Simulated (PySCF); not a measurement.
A calculated (TPSSh, PySCF 2.14, ANO-RCC-VTZP, the spin-free X2C one-electron Hamiltonian (Gaussian nucleus)) atom or ion has these occupied shells.

| shell | electrons | orbital energy (eV) | rms radius, mean of both spins (bohr) |
| --- | --- | --- | --- |
| 1s α | 1 | -121734.8 | 0.0148 |
| 1s β | 1 | -121734.8 | 0.0148 |
| 2s α | 1 | -22957.8 | 0.0599 |
| 2s β | 1 | -22957.8 | 0.0599 |
| 2p α | 3 | -19104.8 | 0.0567 |
| 2p β | 3 | -19104.8 | 0.0567 |
| 3s α | 1 | -5847.1 | 0.153 |
| 3s β | 1 | -5846.5 | 0.153 |
| 3p α | 3 | -4775.3 | 0.158 |
| 3p β | 3 | -4774.7 | 0.158 |
| 3d α | 5 | -3800.6 | 0.145 |
| 3d β | 5 | -3800.1 | 0.145 |
| 4s α | 1 | -1512.5 | 0.329 |
| 4s β | 1 | -1512.1 | 0.329 |
| 4p α | 3 | -1159.4 | 0.354 |
| 4p β | 3 | -1159.1 | 0.354 |
| 4d α | 5 | -792.06 | 0.371 |
| 4d β | 5 | -791.70 | 0.371 |
| 4f α | 7 | -417.64 | 0.368 |
| 4f β | 7 | -416.96 | 0.368 |
| 5s α | 1 | -338.01 | 0.679 |
| 5s β | 1 | -336.20 | 0.679 |
| 5p α | 3 | -227.38 | 0.762 |
| 5p β | 3 | -224.79 | 0.762 |
| 5d α | 5 | -107.35 | 0.901 |
| 5d β | 5 | -103.65 | 0.901 |
| 6s α | 1 | -49.612 | 1.51 |
| 6s β | 1 | -46.010 | 1.51 |
| 6p α | 3 | -23.114 | 1.90 |
| 6p β | 3 | -20.106 | 1.90 |
| 7s α | 1 | -3.691 | 4.47 |
| 5f α | 6 | -2.274 | 1.60 |
| 6d α | 1 | -1.520 | 3.55 |

**Question.** Name the element and its charge.

**Answer.** Pu (plutonium, neutral), in [Rn] 5f6 6d1 7s1, one real determinant (an excited configuration).
